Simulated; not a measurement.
Stepwise reaction of `C[Si](Cl)(Cl)C#N` with hydrogen fluoride, as a gas-phase model of exchange steps in deposition or etching. ΔE in kJ/mol; ΔG adds harmonic PBE0-D4 terms to CCSD(T)/CBS, at 1 bar.

Computed with an electronic-structure code on PBE0-D4/def2-TZVP structures; ΔE is electronic, products minus reactants. CBS: MP2 limit from def2 TZ/QZ plus the TZ coupled-cluster correction, frozen cores. This one scheme is used for every species. Functionals use def2-TZVPP. B3LYP here is the variant with VWN-RPA as its local correlation; programs differ in this.

```tsv
step	reaction	PBE-D4	B3LYP-D4	ωB97M-V	CCSD(T)/CBS	ΔG(500 K)
1	`C[Si](Cl)(Cl)C#N` + H–F → `C[Si](F)(Cl)C#N` + HCl	-37.8	-47.7	-46.7	-43.2	-48.8
```

Problem. Give the row of step 2, `C[Si](F)(Cl)C#N` + H–F → `C[Si](F)(F)C#N` + HCl. (An estimate is asked.)

Solution. Computed: 
```json
{"step": "2", "reaction": "`C[Si](F)(Cl)C#N` + H–F → `C[Si](F)(F)C#N` + HCl", "PBE-D4": "-40.9", "B3LYP-D4": "-51.1", "ωB97M-V": "-49.8", "CCSD(T)/CBS": "-47.7", "ΔG(500 K)": "-53.1"}
```

Problem. By hand: ΔE of the 2 steps together at CCSD(T)/CBS.

Solution. (-43.2) + (-47.7) = -90.9 kJ/mol, or -45.5 kJ/mol a step.

In ΔE the steps differ by no more than 4.5 kJ/mol. All are downhill at CCSD(T)/CBS. ΔG lies between -53.1 and -48.8 kJ/mol a step. PBE-D4 differs from CCSD(T)/CBS by 5.4 to 6.8 kJ/mol a step. Isolated molecules leave out the surface, adducts and barriers. Largest T1 diagnostic: 0.012.

Wall times of runs on species here (2 to 9 atoms): PBE-D4/def2-TZVPP single point (5 runs), 0.2 to 3.8 s each on 2 to 4 threads; PBE0-D4/def2-TZVP vibrational analysis (5 runs), 1.2 s to 1.8 min each on 2 to 4 threads, plus one NVIDIA H100 GPU for 2 of the runs. They ran on AMD EPYC 7R13 or Arm Neoverse V2 (where recorded). Some hosts and some GPUs were shared with other jobs. The program was a development build.
